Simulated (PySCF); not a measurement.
Bk⁵⁵⁺: ionisation energy

Bk⁵⁵⁺ [Kr] 4d6 (5D) → Bk⁵⁶⁺ [Kr] 4d5 (6S), as a difference of total energies. All numbers are calculated (PySCF 2.14, the spin-free X2C one-electron Hamiltonian (Gaussian nucleus), in an uncontracted even-tempered set (18 s from 8 bohr⁻², ratio 2.5; 14 p from 10 bohr⁻², ratio 2.5; 8 d from 10 bohr⁻², ratio 2.5; 4 f from 46 bohr⁻², ratio 2.7; 3 g from 69 bohr⁻², ratio 2.7)). The calculations carry no spin-orbit coupling.

```json
{"method": "UHF", "ionisation energy (eV)": "3413.0"}
{"method": "BP86", "ionisation energy (eV)": "3417.6"}
{"method": "PW91", "ionisation energy (eV)": "3417.5"}
```

Spin-orbit coupling is strong in these open shells (close to jj coupling). The scalar numbers leave it out and a first-order estimate fails, so it can dominate the gap to the real levels.

Breit and QED terms and the two-electron picture change are absent.

For comparison: 3393 ± 5 eV (theoretical estimate listed by NIST; NIST Atomic Spectra Database, ionization energies).
